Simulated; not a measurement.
Pu56+, 38 electrons, occupied as [Kr] 4d2 (the NIST ground configuration).

Calculated with a radial shooting solver on a logarithmic mesh with Libxc functionals: Dirac Kohn-Sham, relativistic LDA (MacDonald-Vosko exchange, VWN5 correlation), spin-unpolarised, spherical densities, finite nucleus; open shells fill j = l - 1/2 first; Fermi nuclear charge, rms radius 5.8948 fm.

Energy parts (eV):
part                       energy
total                  -738791.51
kinetic                 924334.07
electron-nucleus      -1792414.54
Hartree                 136992.63
exchange-correlation     -7703.67

Orbitals (lengths in bohr, moments of r in powers of bohr; r(max) is where P^2 peaks; r(90%) holds 90 % of the orbital's charge):
orbital,occ.,eigenvalue (eV),r(max),<r^4>,r(90%),<r>,small-component weight
1s1/2,2,-124012.8,0.007868,1.784e-07,0.0247,0.01330,1.33e-01
2s1/2,2,-25891.51,0.04723,0.00002380,0.0870,0.05493,3.15e-02
2p1/2,2,-25132.21,0.03349,0.00001349,0.0752,0.04433,3.17e-02
2p3/2,4,-20935.06,0.04263,0.00002616,0.0890,0.05474,2.66e-02
3s1/2,2,-8786.685,0.1325,0.0007988,0.208,0.1414,1.11e-02
3p1/2,2,-8445.782,0.1224,0.0006687,0.200,0.1324,1.11e-02
3p3/2,4,-7441.578,0.1400,0.001059,0.224,0.1501,9.65e-03
3d3/2,4,-6912.506,0.1071,0.0006514,0.200,0.1290,9.50e-03
3d5/2,6,-6707.545,0.1118,0.0007417,0.206,0.1342,9.15e-03
4s1/2,2,-4131.527,0.2811,0.01157,0.403,0.2842,4.94e-03
4p1/2,2,-3978.824,0.2750,0.01111,0.400,0.2789,4.87e-03
4p3/2,4,-3642.808,0.3030,0.01563,0.435,0.3049,4.39e-03
4d3/2,2,-3410.504,0.2849,0.01377,0.424,0.2910,4.23e-03
4d5/2,0,-3341.591,0.2923,0.01503,0.433,0.2980,4.11e-03
5s1/2,0,-2387.459,0.5000,0.09173,0.671,0.4833,2.72e-03
5p1/2,0,-2312.938,0.4992,0.09260,0.674,0.4822,2.67e-03
5p3/2,0,-2163.101,0.5372,0.1207,0.719,0.5160,2.48e-03

The highest occupied level is 4d3/2 at -3410.5 eV. The density falls to 0.001 e/bohr^3 at r = 0.80 bohr.

Timing: the run behind this needed 0.12 s of wall time on one thread (processor not recorded).
